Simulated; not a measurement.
CH5AlClFOSi (`O[Si](F)([AlH2])CCl`), one more setting.

```yaml
crystal:
  periodic: [false, false, false]
  atoms:
    - {symbol: O, position_ang: [-0.289946, 2.139308, 0.483133]}
    - {symbol: Si, position_ang: [-0.589692, 0.589338, 0.041291]}
    - {symbol: F, position_ang: [-2.167637, 0.339699, 0.259567]}
    - {symbol: Al, position_ang: [0.493118, -0.423175, -1.918076]}
    - {symbol: C, position_ang: [0.239558, -0.640654, 1.270461]}
    - {symbol: Cl, position_ang: [0.934105, -1.890723, 0.147221]}
    - {symbol: H, position_ang: [-0.838445, 2.542505, 1.159569]}
    - {symbol: H, position_ang: [-0.328482, -1.375553, -2.886352]}
    - {symbol: H, position_ang: [1.952206, 0.071917, -2.304237]}
    - {symbol: H, position_ang: [-0.425569, -1.177144, 1.946705]}
    - {symbol: H, position_ang: [1.086083, -0.232317, 1.821217]}
basis:
  gaussian: {orbitals: aug-pcseg-2}
hamiltonian: {xc: {name: wPBEh}}
accuracy: high
```

```sh
$ dft run in.yaml --threads 4 --pin off --events-out ev --progress --plain --max-ram 10444MiB
```

It prints (some lines left out):

```
Functional definition: wPBEh
6290 factors; integrals over basis functions are off by at most 3.8e-9 eV
241 factors; integrals over basis functions are off by at most 1.9e-9 eV
mean field evaluation 1: about -32861.1278 eV, gradient 7.5e1 eV
mean field evaluation 2: about -32844.6296 eV, gradient 1.2e2 eV
mean field evaluation 4: about -32871.4391 eV, gradient 8.6e0 eV
mean field evaluation 8: about -32871.8007 eV, gradient 6.6e-1 eV
mean field evaluation 16: about -32871.8017 eV, gradient 4.6e-4 eV
mean field -32871.80165439 eV, -1208.0164294912 hartree, gradient 4.7e-8 eV, S^2 0.000000; 0 other end points of the search recorded, 0 dependent functions left out
reference -32871.80166329 eV, -1208.0164298186 hartree; 36, 36 occupied and 367, 367 virtual orbitals, 6290 factors
Total energy: -32871.80166329 eV, -1208.0164298186 hartree
```

Run time 77 s (4 threads of a server CPU on a shared host); peak host memory 6.6 GiB.

Hardware for the timed runs behind this: 4 threads of Arm Neoverse V1 (where recorded). Some machines were shared, and the program was a development build.
